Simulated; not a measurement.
Compare A (`[SiH3]C1=CN1[SiH3]`) with its isomer B (`NC1=C[SiH]1[SiH3]`).

Computed with an electronic-structure code on PBE0-D4/def2-TZVP structures; ΔE is electronic, products minus reactants. CCSD(T)/CBS is the MP2 limit (def2-TZVPP, def2-QZVPP) plus CCSD(T) − MP2 in def2-TZVPP, frozen cores. Functionals use def2-TZVPP. Each species was taken in one conformer, which may not be the lowest.

A:

Z-matrix (Å, degrees):
```
Si
C 1 1.822
H 1 1.485 2 109.4
H 1 1.485 2 109.6 3 119.3
H 1 1.484 2 108.2 3 -120.1
C 2 1.282 1 164.7 3 138.3
N 2 1.611 1 136.7 3 -66.5
H 6 1.079 2 150.6 1 -16.2
Si 7 1.748 2 118.4 1 78.1
H 9 1.495 7 112.5 2 25.7
H 9 1.488 7 108.4 2 146.8
H 9 1.484 7 107.9 2 -94.8
```

B:

```xyz
12

N     2.2138   -0.9082   -0.4469
C     1.2883   -0.0259   -0.0226
C     1.0099    1.2814   -0.1139
Si   -0.2655    0.4133    0.8177
Si   -2.3299   -0.1519   -0.1187
H     3.0826   -0.5713   -0.8282
H     2.2310   -1.8270   -0.0453
H     1.4547    2.1607   -0.5588
H    -0.3077    0.4602    2.3097
H    -2.8571   -1.4205    0.4591
H    -3.3417    0.9115    0.1363
H    -2.1782   -0.3223   -1.5884
```

**Question.** Which isomer does CCSD(T)/CBS put lower? Give the gap. (Estimate.)

**Answer.** The program gave: B, by 143.9 kJ/mol.

**Question.** Give E(B) − E(A) in kJ/mol with CCSD/def2-TZVPP, PBE-D4, CCSD(T)/def2-TZVPP, ωB97M-V, B2PLYP, r2SCAN-D4, PBE0-D4. (Best estimate.)

**Answer.** The program gave: CCSD/def2-TZVPP -145.3, PBE-D4 -170.6, CCSD(T)/def2-TZVPP -142.8, ωB97M-V -152.0, B2PLYP -145.1, r2SCAN-D4 -164.9, PBE0-D4 -176.9. None reverses the order clearly.

Largest T1 diagnostic: 0.014.

From PBE to PBE0 (25 % exact exchange), in def2-TZVPP and without D4, E(B) − E(A) moves by −6.1 kJ/mol.

Wall-clock times of runs on species here (12 atoms): PBE-D4/def2-TZVPP single point (2 runs), 2.9 s each; PBE0-D4/def2-TZVPP single point (2 runs), 3.4 to 3.5 s each; r2SCAN-D4/def2-TZVPP single point (2 runs), 5 to 5.5 s each; MP2/def2-QZVPP single point (2 runs), 26 to 28 s each; PBE0-D4/def2-TZVP relaxation (2 runs), 32 to 45 s each; CCSD(T)/def2-TZVPP single point (2 runs), 2.6 to 2.9 min each. They ran on 4 threads of Arm Neoverse V1 or Arm Neoverse V2. The hosts were shared with other jobs. The program was a development build.
